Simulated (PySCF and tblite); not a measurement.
The numbers below are computed, except where a source is named.
System: C₆H₇NSn, numbered as in [N:1]#[C:2][C:3]1=[CH:4][C@@H:5]([SnH3:6])[CH:7]=[CH:8]1.

For the shift of Sn6 from C5 to C7: electronic barrier 5.57 kcal/mol, zero-point change -1.23 kcal/mol, thermal and entropy terms at 250 K a further 0.37 kcal/mol (symmetry numbers apart). The minimum is C1, the saddle Cs. The path came from a restrained scan, a climbing-image band and a saddle search at GFN2-xTB; energies are BP86/pcSseg-1 (def2-TZVP on Sn) + D3(BJ)//PBE0-D3(BJ)/def2-SVP, thermal terms GFN2-xTB. Rates follow Eyring's equation with the number of equivalent paths and no tunnelling. Run with tblite and PySCF.

(1) How many equivalent paths lead out of the minimum?

(2) Work out the rate at 250 K.

Spin–orbit effects of heavy atoms on shieldings are missing.

Answers

(1) 1: the symmetry number of the minimum is 1, that of the saddle displaced along its mode 1.

(2) ΔG‡ = 4.71 kcal/mol; k_B T/h = 5.2×10¹² s⁻¹; exp(−ΔG‡/RT) = 7.6×10⁻⁵; times 1 gives k = 4×10⁸ s⁻¹. Wigner's tunnelling factor for the 250i cm⁻¹ mode would be 1.09.

Timing: the run behind this (15 atoms in its input) took 12 min on one thread of Arm Neoverse N1, with a peak memory of 0.8 GiB. The host was shared with other jobs.
